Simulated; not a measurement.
Q: The mean radii <r> (bohr) of the occupied orbitals of an atom or ion are listed with their occupations. Calculated with a radial shooting solver on a logarithmic mesh with Libxc functionals: scalar-relativistic Kohn-Sham, LDA (Slater exchange, Perdew-Wang correlation), spin-unpolarised, spherical densities, finite nucleus; Fermi nuclear charge, rms radius of each element as measured or else 0.836 A^(1/3) + 0.57 fm.

orbital  occ.      <r>
1s          2  0.01241
2s          2  0.05202
2p          6  0.04936
3s          2   0.1344
3p          6   0.1401
3d         10   0.1279
4s          2   0.2891
4p          6   0.3142
4d         10   0.3249
4f         14   0.3157
5s          2   0.5890
5p          6   0.6668
5d         10   0.7732
6s          2    1.302
6p          6    1.655
5f         10    1.194
7s          1    3.540

Name the element and its charge.

A: Z = 98, californium, charge +1: Cf+ in [Rn] 5f10 7s1. The 1s radius gives Z: for a bare nucleus <r> = (2 gamma + 1)/(2Z) with gamma = sqrt(1 - (Z/c)^2), 0.01223 bohr for Z = 98, and screening makes it slightly larger (0.01241 here). The occupations add up to 97, and the charge is Z minus that.

Time and hardware: the calculation behind this needed 0.24 s on one thread (processor not recorded).
